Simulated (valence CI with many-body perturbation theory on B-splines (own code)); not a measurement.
E1 transitions of Db XXIII

Computed by configuration interaction combined with many-body perturbation theory (CI+MBPT): five valence electrons over a frozen Dirac-Fock core [Xe] 4f14 5d10, radial functions for each j: 7 s, 7 p, 7 d, 7 f, 4 g, 2 h, with the one-electron correlation potential Σ1, the two-electron term Σ2, the three-electron term Σ3, Breit, model QED; selected CI, second order for the rest, scaled by the run's own slope (own B-spline code, finite nucleus).

No measured spectrum was set against this ion. As an estimate, terms of the open shell hold to a few per cent of their energy, and close levels can change places; configurations with another count of f electrons can be misplaced by thousands of cm⁻¹. Core correlation moves these levels by up to 13000 cm⁻¹, and in measured spectra 5 to 20 % of such shifts remained as error; rates that hang on mixing are uncertain with them. Among the levels kept, up to 390 cm⁻¹ of a level comes from second order outside the variational space, and about a tenth of that is noise between levels of different J, which matters for small intervals. The start configuration was taken from a lighter ion of the sequence.

Lines 101 to 123 of 123 in falling wavelength, among levels below 19.463 eV, chosen from the strongest by gf and those to the six lowest levels. Wavelengths and rates use the calculated energies, so an error of 2000 cm⁻¹ moves a line at 100.2 nm by 2 % and its rate by three times that or more. Electric multipoles are in the length gauge, E1 and E2 with the static RPA response of the core. Weak lines are less certain than strong ones. Lines between different terms over intervals too small for the method are left out, as are lines whose strength nearly cancels. The highest levels of a list are the least certain.

Levels are named by their leading jj configuration (3d3/2^4 stands for four electrons in 3d with j = 3/2), which in mixed levels can hold well under half, so a name can repeat and another be missing. Letters in brackets count levels of one name in rising energy.

| λ vac (nm) | Upper | Lower | A (s⁻¹) | log gf | Branch % |
| --- | --- | --- | --- | --- | --- |
| 100.2 | (5f5/2^3 5f7/2 6s) J=3/2 | (5f5/2^2 5f7/2 6s^2) J=5/2 [a] | 2.51e+04 | -4.82 | 5.3 |
| 100.2 | (5f5/2^3 5f7/2 6s) J=3/2 | (5f5/2^2 5f7/2 6s^2) J=3/2 [a] | 5.46e+04 | -4.48 | 11.6 |
| 99.91 | (5f5/2^3 5f7/2 6s) J=13/2 | (5f5/2^2 5f7/2 6s^2) J=13/2 | 2.72e+02 | -6.24 | 0.8 |
| 99.66 | (5f5/2^3 5f7/2 6s) J=5/2 | (5f5/2^2 5f7/2 6s^2) J=7/2 [a] | 1.61e+03 | -5.84 | 0.2 |
| 97.51 | (5f5/2^3 5f7/2 6s) J=5/2 | (5f5/2^2 5f7/2 6s^2) J=5/2 [a] | 2.05e+05 | -3.76 | 28.6 |
| 97.51 | (5f5/2^3 5f7/2 6s) J=5/2 | (5f5/2^2 5f7/2 6s^2) J=3/2 [a] | 1.08e+05 | -4.04 | 15.1 |
| 95.00 | (5f5/2^3 5f7/2 6s) J=7/2 | (5f5/2^2 5f7/2 6s^2) J=9/2 [a] | 1.30e+04 | -4.85 | 2.3 |
| 94.47 | (5f5/2^3 5f7/2 6s) J=11/2 | (5f5/2^2 5f7/2 6s^2) J=11/2 [a] | 2.53e+03 | -5.39 | 16.4 |
| 92.82 | (5f5/2^4 6s) J=7/2 | (5f5/2^3 6s^2) J=9/2 | 1.49e+03 | -5.81 | 12.5 |
| 91.80 | (5f5/2^4 6s) J=3/2 | (5f5/2^3 6s^2) J=3/2 | 5.69e+05 | -3.54 | 57.1 |
| 89.31 | (5f5/2^3 5f7/2 6s) J=9/2 | (5f5/2^2 5f7/2 6s^2) J=11/2 [a] | 1.32e-01 | -9.80 | 0.0 |
| 88.79 | (5f5/2^4 6s) J=5/2 | (5f5/2^3 6s^2) J=3/2 | 1.04e+06 | -3.13 | 81.5 |
| 85.51 | (5f5/2^3 5f7/2 6s) J=7/2 | (5f5/2^3 6s^2) J=5/2 | 6.62e+00 | -8.24 | 0.0 |
| 84.78 | (5f5/2^3 5f7/2 6s) J=3/2 | (5f5/2^3 6s^2) J=5/2 | 6.22e+03 | -5.57 | 1.3 |
| 84.51 | (5f5/2^3 5f7/2 6s) J=13/2 | (5f5/2^2 5f7/2 6s^2) J=11/2 [a] | 3.10e+03 | -5.33 | 9.4 |
| 84.25 | (5f5/2^4 6s) J=9/2 | (5f5/2^3 6s^2) J=9/2 | 3.78e+04 | -4.40 | 37.4 |
| 82.82 | (5f5/2^3 5f7/2 6s) J=5/2 | (5f5/2^3 6s^2) J=5/2 | 2.52e+04 | -4.81 | 3.5 |
| 78.87 | (5f5/2^3 5f7/2 6s) J=1/2 | (5f5/2^3 6s^2) J=3/2 | 6.76e+04 | -4.90 | 30.7 |
| 75.93 | (5f5/2^3 5f7/2 6s) J=3/2 | (5f5/2^3 6s^2) J=3/2 | 2.16e+05 | -4.13 | 46.0 |
| 74.35 | (5f5/2^3 5f7/2 6s) J=5/2 | (5f5/2^3 6s^2) J=3/2 | 2.57e+05 | -3.89 | 36.0 |
| 71.79 | (5f5/2^3 5f7/2 6s) J=11/2 | (5f5/2^3 6s^2) J=9/2 | 1.20e+03 | -5.95 | 7.8 |
| 68.77 | (5f5/2^3 5f7/2 6s) J=9/2 | (5f5/2^3 6s^2) J=9/2 | 1.45e+05 | -3.99 | 25.2 |
| 65.92 | (5f5/2^3 5f7/2 6s) J=7/2 | (5f5/2^3 6s^2) J=9/2 | 1.35e+04 | -5.15 | 2.3 |

Task: How does gf follow from A for the line at 95.00 nm?

Result: gf = 1.4992 × (2J+1)_upper × A / σ², with σ = 105258 cm⁻¹ and 2J+1 = 8: gf = 1.41e-05.

The run behind this took 24 min on one thread of Intel Xeon at 2.3 GHz. The host was shared with other jobs.
